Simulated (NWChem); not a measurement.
```json
[
 {"": "A", "SMILES": "[SeH][Mg][Br]", "formula": "MgHSeBr", "geometry optimised at": "PBE-D3(BJ)/def2-SVP"},
 {"": "B", "SMILES": "[SiH3][Be][SiH3]", "formula": "BeSi2H6", "geometry optimised at": "B3LYP/6-31G* (spherical d)"},
 {"": "C", "SMILES": "[OH][Al]([F])[SeH]", "formula": "AlH2SeOF", "geometry optimised at": "PBE0/def2-SVP"},
 {"": "D", "SMILES": "C(=C)B(Br)Cl", "formula": "C2H3BBrCl", "geometry optimised at": "PBE-D3(BJ)/def2-SVP"}
]
```

Task: Rank by dipole moment, lowest first, as NWChem gives it at B3LYP/def2-TZVP. Flexible species stand in one conformer each, which need not be the lowest.

Result: B (0.00 D), A (0.87 D), C (1.46 D), D (1.97 D)
